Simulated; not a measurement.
Rf+, configuration [Rn] 5f14 6d1 7s2. All-electron calculation, Dirac Kohn-Sham, PBEsol, spin-unpolarised, spherical densities, point nucleus; open shells are shared between the two j in proportion to 2j + 1; speed of light set to 411.108 atomic units (3 times the physical value, a model run). Program: a radial shooting solver on a logarithmic mesh with Libxc functionals. Some entries of the table are withheld. Estimate them.

| orbital | occ. | eigenvalue (eV) | r(max) (bohr) | <r^2> (bohr^2) |
|---|---|---|---|---|
| 1s1/2 | 2 | (1) | 0.009340 | 0.0002715 |
| 2s1/2 | 2 | -23640.90 | 0.05085 | 0.004107 |
| 2p1/2 | 2 | -22962.35 | 0.03897 | (2) |
| 2p3/2 | 4 | -22433.28 | 0.03994 | (3) |
| 3s1/2 | 2 | -6205.275 | 0.1371 | 0.02449 |
| 3p1/2 | 2 | -5866.556 | 0.1279 | 0.02216 |
| 3p3/2 | 4 | -5743.469 | 0.1298 | 0.02277 |
| 3d3/2 | 4 | -5120.866 | 0.1004 | 0.01700 |
| 3d5/2 | 6 | -5087.030 | 0.1010 | 0.01717 |
| 4s1/2 | 2 | -1672.636 | 0.2950 | 0.1059 |
| 4p1/2 | 2 | -1509.762 | 0.2906 | 0.1049 |
| 4p3/2 | 4 | -1476.025 | 0.2941 | 0.1073 |
| 4d3/2 | 4 | -1175.430 | 0.2802 | 0.1033 |
| 4d5/2 | 6 | -1166.814 | 0.2813 | 0.1041 |
| 4f5/2 | 6 | -747.5963 | 0.2329 | 0.09139 |
| 4f7/2 | 8 | -744.8724 | 0.2334 | 0.09175 |
| 5s1/2 | 2 | -380.9332 | 0.5878 | 0.4203 |
| 5p1/2 | 2 | -312.7777 | 0.5998 | 0.4485 |
| 5p3/2 | 4 | -303.8664 | 0.6067 | 0.4595 |
| 5d3/2 | 4 | -184.0309 | 0.6352 | 0.5410 |
| 5d5/2 | 6 | -182.0748 | 0.6377 | 0.5456 |
| 6s1/2 | 2 | -59.6937 | 1.247 | 2.104 |
| 6p1/2 | 2 | -40.1677 | 1.354 | (4) |
| 6p3/2 | 4 | -38.8159 | 1.374 | (5) |
| 5f5/2 | 6 | -37.7041 | 0.7177 | 0.9304 |
| 5f7/2 | 8 | -37.3253 | 0.7194 | 0.9363 |
| 6d3/2 | 0.4 | -12.0627 | 1.792 | 5.963 |
| 6d5/2 | 0.6 | -11.9200 | 1.803 | 6.048 |
| 7s1/2 | 2 | -10.3404 | 3.176 | 14.13 |

Answer. 
(1) 1s1/2 eigenvalue (eV): -131772.9
(2) 2p1/2 <r^2> (bohr^2): 0.002984
(3) 2p3/2 <r^2> (bohr^2): 0.003109
(4) 6p1/2 <r^2> (bohr^2): 2.628
(5) 6p3/2 <r^2> (bohr^2): 2.714

The run behind this took 0.31 s (wall time) on one thread of Arm Neoverse N1. The host was shared with other jobs, which can slow a run.
